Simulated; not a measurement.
Species: Si29H32(OH)4 nanodot, groups spread as far apart as possible (charge 0, multiplicity 1).

Calculation: PBE-D3(BJ)/def2-SVP run with an electronic-structure code. No frequencies were computed at this level.

Input:
```yaml
crystal:
  periodic: [false, false, false]
  atoms:
    - { symbol: Si, position_ang: [0.002439, -0.004771, 0.000267] }
    - { symbol: Si, position_ang: [-1.380792, -1.378133, 1.41947] }
    - { symbol: Si, position_ang: [-1.392377, 1.359532, -1.417816] }
    - { symbol: Si, position_ang: [1.370156, -1.396801, -1.431204] }
    - { symbol: Si, position_ang: [1.374479, 1.386461, 1.429857] }
    - { symbol: Si, position_ang: [-2.676939, -2.721106, -0.071822] }
    - { symbol: Si, position_ang: [-2.730682, -0.087635, -2.753004] }
    - { symbol: Si, position_ang: [-2.750856, 0.066958, 2.727038] }
    - { symbol: Si, position_ang: [-2.724183, 2.673157, 0.069091] }
    - { symbol: Si, position_ang: [-0.05883, -2.786547, -2.732393] }
    - { symbol: Si, position_ang: [0.055144, -2.718701, 2.767672] }
    - { symbol: Si, position_ang: [0.042455, 2.721684, -2.748226] }
    - { symbol: Si, position_ang: [-0.071638, 2.751101, 2.741395] }
    - { symbol: Si, position_ang: [2.677558, -2.657768, 0.089327] }
    - { symbol: Si, position_ang: [2.718153, 0.036577, -2.776071] }
    - { symbol: Si, position_ang: [2.736635, -0.032368, 2.773449] }
    - { symbol: Si, position_ang: [2.673985, 2.661064, -0.086827] }
    - { symbol: Si, position_ang: [-4.09351, -1.483995, -1.472995] }
    - { symbol: Si, position_ang: [-4.141214, 1.483959, 1.494469] }
    - { symbol: Si, position_ang: [-1.465686, -4.155189, -1.463617] }
    - { symbol: Si, position_ang: [-1.483175, -1.533996, -4.095902] }
    - { symbol: Si, position_ang: [-1.497451, 1.483786, 4.092468] }
    - { symbol: Si, position_ang: [-1.478849, 4.099513, 1.453892] }
    - { symbol: Si, position_ang: [1.480115, -4.080501, 1.516238] }
    - { symbol: Si, position_ang: [1.481982, -1.465662, 4.1247] }
    - { symbol: Si, position_ang: [1.447128, 1.464143, -4.120643] }
    - { symbol: Si, position_ang: [1.481888, 4.085806, -1.514976] }
    - { symbol: Si, position_ang: [4.098478, -1.444056, 1.506201] }
    - { symbol: Si, position_ang: [4.085338, 1.452205, -1.517063] }
    - { symbol: H, position_ang: [-3.57997, 0.781145, -3.599275] }
    - { symbol: H, position_ang: [-3.590368, -0.823989, 3.566435] }
    - { symbol: H, position_ang: [0.81372, -3.615288, -3.592031] }
    - { symbol: H, position_ang: [-0.806476, -3.575959, 3.612336] }
    - { symbol: H, position_ang: [-0.83408, 3.596589, -3.566888] }
    - { symbol: H, position_ang: [0.770568, 3.61274, 3.599423] }
    - { symbol: H, position_ang: [3.573933, -0.797742, -3.646826] }
    - { symbol: H, position_ang: [3.587831, 0.825838, 3.625647] }
    - { symbol: H, position_ang: [-4.8684, -2.37767, -2.358844] }
    - { symbol: H, position_ang: [-5.176839, -0.786727, -0.764376] }
    - { symbol: H, position_ang: [-5.273304, 0.781424, 0.87783] }
    - { symbol: H, position_ang: [-4.836346, 2.386002, 2.435904] }
    - { symbol: H, position_ang: [-2.358249, -4.887375, -2.386224] }
    - { symbol: H, position_ang: [-0.748804, -5.254778, -0.807437] }
    - { symbol: H, position_ang: [-2.406449, -2.437267, -4.807549] }
    - { symbol: H, position_ang: [-0.817425, -0.854131, -5.212168] }
    - { symbol: H, position_ang: [-2.405997, 2.375742, 4.83607] }
    - { symbol: H, position_ang: [-0.811569, 0.78228, 5.182583] }
    - { symbol: H, position_ang: [-2.366498, 4.885931, 2.33613] }
    - { symbol: H, position_ang: [-0.781418, 5.177897, 0.735847] }
    - { symbol: H, position_ang: [0.82527, -5.218579, 0.85846] }
    - { symbol: H, position_ang: [2.422438, -4.785645, 2.416081] }
    - { symbol: H, position_ang: [0.797663, -0.793538, 5.232954] }
    - { symbol: H, position_ang: [2.392807, -2.378414, 4.841363] }
    - { symbol: H, position_ang: [0.723999, 0.789855, -5.202507] }
    - { symbol: H, position_ang: [2.332607, 2.376118, -4.869052] }
    - { symbol: H, position_ang: [0.830481, 5.237901, -0.873894] }
    - { symbol: H, position_ang: [2.414642, 4.78425, -2.428939] }
    - { symbol: H, position_ang: [4.829071, -2.373918, 2.398451] }
    - { symbol: H, position_ang: [5.222345, -0.766202, 0.844115] }
    - { symbol: H, position_ang: [5.215231, 0.779569, -0.860722] }
    - { symbol: H, position_ang: [4.807411, 2.390061, -2.408665] }
    - { symbol: O, position_ang: [-3.534013, -3.788332, 0.844715] }
    - { symbol: H, position_ang: [-4.209811, -3.523117, 1.460366] }
    - { symbol: O, position_ang: [3.521741, 3.500493, 1.051855] }
    - { symbol: H, position_ang: [4.18498, 4.150914, 0.842549] }
    - { symbol: O, position_ang: [-3.800713, 3.521687, -0.843752] }
    - { symbol: H, position_ang: [-3.54198, 4.179273, -1.481519] }
    - { symbol: O, position_ang: [3.524586, -3.497031, -1.050828] }
    - { symbol: H, position_ang: [4.177131, -4.158323, -0.840598] }
basis:
  gaussian: { orbitals: def2-svp }
hamiltonian:
  xc: pbe
  dispersion: d3bj
relax:
  max_steps: 150
  f_tol: 0.02
scf:
  lower_state_search: "off"
```

Output:

```
Functional definition: PBE
these checks for a lower state are left out or cut short: stability, starts, cluster_reference, orbital_swaps, neighbouring_geometries, increment
8344 factors; their error is unknown
mean field evaluation 1: about -237008.3099 eV, gradient 1.1e2 eV
mean field evaluation 2: about -236585.0869 eV, gradient 3.9e2 eV
mean field evaluation 4: about -237018.1930 eV, gradient 6.9e1 eV
mean field evaluation 8: about -237034.3846 eV, gradient 1.2e0 eV
mean field evaluation 16: about -237033.4737 eV, gradient 6.1e-2 eV
mean field -237033.47374828 eV, -8710.8194931902 hartree, gradient 4.9e-6 eV, S^2 0.000000; 0 other end points of the search recorded, 0 dependent functions left out
reference -237033.47385082 eV, -8710.8194969586 hartree; 237, 237 occupied and 521, 521 virtual orbitals, 8344 factors
relax step   1: F+E_penalty+E_count = -237038.84438483 eV  Δ(F+E_penalty+E_count) = +0.000e0 eV  max|allowed force component| = 1.530e0 eV/Å  Δτ_max = 0.0000 Å  (27 SCF iters, accepted)
these checks for a lower state are left out or cut short: stability, starts, cluster_reference, orbital_swaps, neighbouring_geometries, increment
8344 factors; their error is unknown
mean field evaluation 32: about -237034.7762 eV, gradient 2.6e1 eV
mean field -237034.63027423 eV, -8710.8619947348 hartree, gradient 3.0e-6 eV, S^2 0.000000; 0 other end points of the search recorded, 0 dependent functions left out
reference -237034.63037757 eV, -8710.8619985328 hartree; 237, 237 occupied and 521, 521 virtual orbitals, 8344 factors
relax step   2: F+E_penalty+E_count = -237040.04309121 eV  Δ(F+E_penalty+E_count) = -1.199e0 eV  max|allowed force component| = 7.583e-1 eV/Å  Δτ_max = 0.1947 Å  (26 SCF iters, accepted)
these checks for a lower state are left out or cut short: stability, starts, cluster_reference, orbital_swaps, neighbouring_geometries, increment
8344 factors; their error is unknown
mean field -237034.77729414 eV, -8710.8673976171 hartree, gradient 3.2e-6 eV, S^2 0.000000; 0 other end points of the search recorded, 0 dependent functions left out
reference -237034.77739758 eV, -8710.8674014184 hartree; 237, 237 occupied and 521, 521 virtual orbitals, 8344 factors
relax step   3: F+E_penalty+E_count = -237040.19967805 eV  Δ(F+E_penalty+E_count) = -1.566e-1 eV  max|allowed force component| = 4.787e-1 eV/Å  Δτ_max = 0.1253 Å  (21 SCF iters, accepted)
these checks for a lower state are left out or cut short: stability, starts, cluster_reference, orbital_swaps, neighbouring_geometries, increment
8344 factors; their error is unknown
mean field -237034.82245965 eV, -8710.8690574187 hartree, gradient 2.9e-6 eV, S^2 0.000000; 0 other end points of the search recorded, 0 dependent functions left out
reference -237034.82256293 eV, -8710.8690612143 hartree; 237, 237 occupied and 521, 521 virtual orbitals, 8344 factors
relax step   4: F+E_penalty+E_count = -237040.25016033 eV  Δ(F+E_penalty+E_count) = -5.048e-2 eV  max|allowed force component| = 3.518e-1 eV/Å  Δτ_max = 0.1119 Å  (21 SCF iters, accepted)
these checks for a lower state are left out or cut short: stability, starts, cluster_reference, orbital_swaps, neighbouring_geometries, increment
8344 factors; their error is unknown
mean field -237034.84198277 eV, -8710.8697748805 hartree, gradient 2.1e-6 eV, S^2 0.000000; 0 other end points of the search recorded, 0 dependent functions left out
reference -237034.84208580 eV, -8710.8697786665 hartree; 237, 237 occupied and 521, 521 virtual orbitals, 8344 factors
relax step   5: F+E_penalty+E_count = -237040.28068309 eV  Δ(F+E_penalty+E_count) = -3.052e-2 eV  max|allowed force component| = 1.133e-1 eV/Å  Δτ_max = 0.2000 Å  (21 SCF iters, accepted)
these checks for a lower state are left out or cut short: stability, starts, cluster_reference, orbital_swaps, neighbouring_geometries, increment
8344 factors; their error is unknown
mean field evaluation 64: about -237034.8474 eV, gradient 4.2e-4 eV
mean field -237034.84737906 eV, -8710.8699731904 hartree, gradient 1.6e-6 eV, S^2 0.000000; 0 other end points of the search recorded, 0 dependent functions left out
reference -237034.84748219 eV, -8710.8699769801 hartree; 237, 237 occupied and 521, 521 virtual orbitals, 8344 factors
relax step   6: F+E_penalty+E_count = -237040.28524460 eV  Δ(F+E_penalty+E_count) = -4.562e-3 eV  max|allowed force component| = 9.926e-2 eV/Å  Δτ_max = 0.0885 Å  (21 SCF iters, accepted)
these checks for a lower state are left out or cut short: stability, starts, cluster_reference, orbital_swaps, neighbouring_geometries, increment
8344 factors; their error is unknown
mean field -237034.85014639 eV, -8710.8700748879 hartree, gradient 2.9e-6 eV, S^2 0.000000; 0 other end points of the search recorded, 0 dependent functions left out
reference -237034.85024947 eV, -8710.8700786761 hartree; 237, 237 occupied and 521, 521 virtual orbitals, 8344 factors
relax step   7: F+E_penalty+E_count = -237040.28867897 eV  Δ(F+E_penalty+E_count) = -3.434e-3 eV  max|allowed force component| = 1.141e-2 eV/Å  Δτ_max = 0.0255 Å  (21 SCF iters, accepted)
Total energy: -237040.28878206 eV, -8711.0699410620 hartree
Atom 0 at     0.002855    -0.007008     0.000413 Å, force     0.002728     0.003093     0.000253 eV/Å
Atom 1 at    -1.352571    -1.372053     1.345438 Å, force    -0.000413    -0.006045    -0.001227 eV/Å
Atom 2 at    -1.376783     1.336643    -1.341928 Å, force    -0.006100    -0.000327     0.001105 eV/Å
Atom 3 at     1.344846    -1.358758    -1.373172 Å, force     0.005250    -0.005246     0.001058 eV/Å
Atom 4 at     1.342391     1.350984     1.370896 Å, force     0.005125     0.005431    -0.000958 eV/Å
Atom 5 at    -2.715271    -2.774853     0.013909 Å, force    -0.002410     0.008737     0.005774 eV/Å
Atom 6 at    -2.725764    -0.027485    -2.711870 Å, force    -0.004089    -0.001675     0.000394 eV/Å
Atom 7 at    -2.724607    -0.007985     2.695733 Å, force     0.002381     0.002903     0.000824 eV/Å
Atom 8 at    -2.780936     2.700917    -0.015315 Å, force     0.011409     0.001589    -0.002545 eV/Å
Atom 9 at    -0.013977    -2.741630    -2.714987 Å, force    -0.000654     0.005408     0.002448 eV/Å
Atom 10 at     0.004323    -2.716819     2.727064 Å, force    -0.000837     0.003725    -0.000140 eV/Å
Atom 11 at    -0.023751     2.712403    -2.697986 Å, force     0.001807     0.001503     0.000810 eV/Å
Atom 12 at    -0.031374     2.717868     2.712488 Å, force    -0.003636     0.005999    -0.002098 eV/Å
Atom 13 at     2.727820    -2.703446    -0.026713 Å, force    -0.002670     0.002478    -0.005099 eV/Å
Atom 14 at     2.686536     0.004072    -2.751085 Å, force    -0.004191     0.000775     0.000830 eV/Å
Atom 15 at     2.707609     0.006187     2.742854 Å, force    -0.003716    -0.000412    -0.003033 eV/Å
Atom 16 at     2.716952     2.707213     0.028393 Å, force    -0.003866    -0.002532     0.003887 eV/Å
Atom 17 at    -4.074692    -1.496787    -1.445359 Å, force     0.002634    -0.000282     0.000366 eV/Å
Atom 18 at    -4.118749     1.454883     1.469209 Å, force    -0.001116     0.000598     0.004817 eV/Å
Atom 19 at    -1.461007    -4.120992    -1.456481 Å, force    -0.000395    -0.004088    -0.006246 eV/Å
Atom 20 at    -1.486917    -1.499569    -4.076033 Å, force    -0.006233     0.001432     0.002913 eV/Å
Atom 21 at    -1.490385     1.457046     4.072311 Å, force     0.000997     0.002875    -0.001109 eV/Å
Atom 22 at    -1.501744     4.061484     1.441590 Å, force    -0.000115    -0.000131    -0.000835 eV/Å
Atom 23 at     1.479294    -4.060246     1.461592 Å, force    -0.000879     0.001801     0.000946 eV/Å
Atom 24 at     1.463038    -1.469626     4.097966 Å, force     0.002135    -0.001775    -0.004714 eV/Å
Atom 25 at     1.419425     1.474440    -4.093109 Å, force    -0.000842     0.001978     0.002454 eV/Å
Atom 26 at     1.462181     4.064871    -1.453040 Å, force    -0.000107    -0.003239    -0.000914 eV/Å
Atom 27 at     4.066838    -1.442102     1.465908 Å, force    -0.000100     0.002358     0.004041 eV/Å
Atom 28 at     4.047907     1.456830    -1.481001 Å, force     0.001277    -0.002281    -0.003682 eV/Å
Atom 29 at    -3.604257     0.854273    -3.569028 Å, force     0.001749     0.003900    -0.000079 eV/Å
Atom 30 at    -3.593246    -0.900692     3.557237 Å, force    -0.002289    -0.002900    -0.001695 eV/Å
Atom 31 at     0.876539    -3.603022    -3.578405 Å, force    -0.000479    -0.002779     0.001295 eV/Å
Atom 32 at    -0.878276    -3.596785     3.581392 Å, force    -0.001721    -0.002597     0.000071 eV/Å
Atom 33 at    -0.916753     3.598654    -3.541380 Å, force    -0.002102     0.000180    -0.000415 eV/Å
Atom 34 at     0.841603     3.596786     3.576735 Å, force     0.000696    -0.004544     0.000751 eV/Å
Atom 35 at     3.552071    -0.870254    -3.626733 Å, force     0.000037     0.000167    -0.000875 eV/Å
Atom 36 at     3.572801     0.897044     3.601823 Å, force     0.000497     0.000121     0.001820 eV/Å
Atom 37 at    -4.732125    -2.450317    -2.416307 Å, force     0.002397    -0.002348     0.001201 eV/Å
Atom 38 at    -5.171038    -0.768675    -0.714564 Å, force    -0.000446    -0.002828    -0.002086 eV/Å
Atom 39 at    -5.244710     0.736482     0.778900 Å, force    -0.000585    -0.002100    -0.004245 eV/Å
Atom 40 at    -4.722067     2.419792     2.463007 Å, force     0.003085    -0.000632    -0.000776 eV/Å
Atom 41 at    -2.426764    -4.753750    -2.430750 Å, force    -0.001419     0.002954     0.001227 eV/Å
Atom 42 at    -0.727275    -5.223205    -0.744946 Å, force     0.000471    -0.001876     0.002584 eV/Å
Atom 43 at    -2.467500    -2.471943    -4.689309 Å, force     0.002019    -0.002702     0.001156 eV/Å
Atom 44 at    -0.776779    -0.792583    -5.197208 Å, force     0.002081    -0.000587    -0.000536 eV/Å
Atom 45 at    -2.472339     2.415728     4.704254 Å, force     0.000066     0.001100    -0.003100 eV/Å
Atom 46 at    -0.769752     0.735805     5.177216 Å, force    -0.001737    -0.001839     0.000747 eV/Å
Atom 47 at    -2.452776     4.724198     2.411426 Å, force    -0.002493    -0.002260     0.000010 eV/Å
Atom 48 at    -0.770767     5.154386     0.708099 Å, force    -0.003816     0.001285     0.003423 eV/Å
Atom 49 at     0.769818    -5.187986     0.763369 Å, force    -0.001106    -0.000221    -0.002171 eV/Å
Atom 50 at     2.459093    -4.679244     2.434437 Å, force     0.001541    -0.000235     0.000571 eV/Å
Atom 51 at     0.746961    -0.760015     5.213571 Å, force    -0.001141    -0.000783     0.001557 eV/Å
Atom 52 at     2.438443    -2.442769     4.718059 Å, force     0.002263    -0.000677     0.001306 eV/Å
Atom 53 at     0.680165     0.763635    -5.192380 Å, force     0.000129     0.001048    -0.001300 eV/Å
Atom 54 at     2.378198     2.452083    -4.731466 Å, force     0.002747    -0.000042     0.001003 eV/Å
Atom 55 at     0.761861     5.202645    -0.760458 Å, force    -0.001001    -0.001372     0.003130 eV/Å
Atom 56 at     2.429536     4.673935    -2.444538 Å, force    -0.000033     0.000278    -0.001289 eV/Å
Atom 57 at     4.703631    -2.419417     2.429878 Å, force    -0.000835    -0.002787    -0.000002 eV/Å
Atom 58 at     5.184009    -0.712066     0.771226 Å, force     0.000806     0.002368    -0.001600 eV/Å
Atom 59 at     5.172663     0.728127    -0.797451 Å, force     0.001489    -0.002122     0.001081 eV/Å
Atom 60 at     4.673887     2.441191    -2.444970 Å, force    -0.001647     0.002199    -0.000753 eV/Å
Atom 61 at    -3.607949    -3.820444     1.016391 Å, force    -0.006375     0.000013     0.004858 eV/Å
Atom 62 at    -4.176821    -3.355893     1.658118 Å, force     0.009043     0.000494    -0.006641 eV/Å
Atom 63 at     3.639901     3.602634     1.143689 Å, force     0.002694     0.001023    -0.006444 eV/Å
Atom 64 at     4.299583     4.192390     0.734942 Å, force    -0.001066     0.001469     0.001997 eV/Å
Atom 65 at    -3.830825     3.587949    -1.017712 Å, force     0.000609     0.007253    -0.006066 eV/Å
Atom 66 at    -3.369346     4.137799    -1.678020 Å, force     0.001079    -0.008450     0.007038 eV/Å
Atom 67 at     3.646822    -3.602598    -1.142734 Å, force     0.002483    -0.001601     0.004627 eV/Å
Atom 68 at     4.289788    -4.209958    -0.733102 Å, force    -0.001060    -0.002223    -0.001702 eV/Å
Dipole moment:     0.365419     0.185411    -0.003776 e Å
Checks for a lower state left out: stability, starts, cluster_reference, orbital_swaps, neighbouring_geometries, increment
```

Cost: roughly 19 core-minutes.
